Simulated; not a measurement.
Consider the formal exchange of groups at a B–Br bond: `[SiH3]OB(Cl)Br` + `C=CCCF` → `FCB(Cl)O[SiH3]` + `C=CCBr`.

Gas-phase electronic energies from the program, PBE0-D4/def2-TZVP geometries. CBS: MP2 limit from def2 TZ/QZ plus the TZ coupled-cluster correction, frozen cores. Functionals use def2-TZVPP. For Br outer-core shells are correlated without core-valence functions, which leaves a few kJ/mol of doubt a bond. Scalar relativity is left out up to krypton. Each species was taken in one conformer, which may not be the lowest.

Q: Is it downhill or uphill in electronic energy at CCSD(T)/CBS, and by how much? (Estimate.)

A: The calculation gave: Uphill: ΔE = +97.4 kJ/mol.

Q: What do these levels give: PBE0-D4, B2PLYP, PBE, r2SCAN, HF/def2-QZVPP, CCSD/CBS(def2)? (An estimate is asked.)

A: the program gave: PBE0-D4 95.2, B2PLYP 92.7, PBE 90.2, r2SCAN 94.9, HF/def2-QZVPP 92.9, CCSD/CBS(def2) 97.2 kJ/mol.

Largest T1 diagnostic among the species: 0.012.

In def2-TZVPP, CCSD(T) changes the Hartree–Fock value by +3.4 kJ/mol (the triples alone add +0.2 kJ/mol) and MP2 changes it by +8.6 kJ/mol. From PBE to PBE0 (25 % exact exchange), in def2-TZVPP and without D4, ΔE moves by +4.2 kJ/mol.

Wall times of runs on species here (8 to 12 atoms): PBE0-D4/def2-TZVPP single point (4 runs), 1.6 to 4 s each; CCSD(T)/def2-TZVPP single point (4 runs), 47 s to 3.9 min each. They ran on 4 threads of various Arm Neoverse and Intel Xeon processors. The hosts were shared, and the program was a development build.
